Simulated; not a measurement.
All-electron atom: Lr49+ in [Kr] 4d10 4f8. Calculated with a radial shooting solver on a logarithmic mesh with Libxc functionals: Dirac Kohn-Sham, PBE, spin-unpolarised, spherical densities, point nucleus; open shells are shared between the two j in proportion to 2j + 1.

Normalised radial functions P(r) = r R(r) (large component), r in bohr:

r	4d3/2	4d5/2	4f5/2
0.00144	0.0007	0.0002	0.0000
0.001624	0.0009	0.0002	0.0000
0.001831	0.0012	0.0003	0.0000
0.002064	0.0016	0.0005	0.0000
0.002327	0.0020	0.0007	0.0000
0.002624	0.0027	0.0009	0.0000
0.002958	0.0035	0.0013	0.0000
0.003309	0.0044	0.0018	0.0000
0.003731	0.0058	0.0025	0.0000
0.004207	0.0076	0.0035	0.0001
0.004743	0.0100	0.0049	0.0001
0.005348	0.0131	0.0068	0.0001
0.006029	0.0172	0.0094	0.0002
0.006798	0.0226	0.0130	0.0003
0.007665	0.0297	0.0178	0.0004
0.008642	0.0391	0.0245	0.0006
0.009744	0.0513	0.0334	0.0010
0.01099	0.0672	0.0454	0.0014
0.01239	0.0878	0.0614	0.0022
0.01397	0.1143	0.0826	0.0032
0.01575	0.1481	0.1103	0.0049
0.01775	0.1909	0.1462	0.0073
0.02002	0.2445	0.1921	0.0108
0.02257	0.3106	0.2501	0.0160
0.02545	0.3909	0.3220	0.0236
0.02869	0.4865	0.4095	0.0345
0.03235	0.5977	0.5136	0.0501
0.03648	0.7232	0.6338	0.0722
0.04113	0.8596	0.7680	0.1030
0.04637	1.0007	0.9111	0.1454
0.05228	1.1365	1.0546	0.2026
0.05895	1.2530	1.1856	0.2784
0.06646	1.3324	1.2873	0.3767
0.07494	1.3537	1.3389	0.5011
0.08449	1.2952	1.3174	0.6540
0.09526	1.1372	1.2013	0.8357
0.1074	0.8674	0.9743	1.0434
0.1211	0.4855	0.6313	1.2696
0.1365	0.0081	0.1828	1.5019
0.1527	-0.4928	-0.3047	1.7087
0.1722	-1.0392	-0.8550	1.8990
0.1942	-1.5334	-1.3732	2.0342
0.2189	-1.9116	-1.7928	2.0925
0.2468	-2.1225	-2.0562	2.0586
0.2783	-2.1415	-2.1299	1.9280
0.3138	-1.9783	-2.0138	1.7101
0.3538	-1.6750	-1.7428	1.4279
0.3989	-1.2961	-1.3776	1.1142
0.4497	-0.9112	-0.9895	0.8057
0.5071	-0.5774	-0.6410	0.5346
0.5717	-0.3263	-0.3707	0.3219
0.6446	-0.1622	-0.1888	0.1733
0.7268	-0.0698	-0.0834	0.0822
0.8195	-0.0256	-0.0314	0.0338
0.9239	-0.0078	-0.0099	0.0118

4d3/2: eigenvalue -3118.7 eV, 1 radial node at r = 0.137 bohr, <r> = 0.277 bohr, 90 % of the charge inside 0.406 bohr. 4d5/2: eigenvalue -3028.9 eV, 1 radial node at r = 0.143 bohr, <r> = 0.286 bohr, 90 % of the charge inside 0.418 bohr. 4f5/2: eigenvalue -2644.7 eV, 0 radial nodes, <r> = 0.261 bohr, 90 % of the charge inside 0.391 bohr.

Timing: the calculation behind this took 0.12 s of wall time on one thread (processor not recorded).
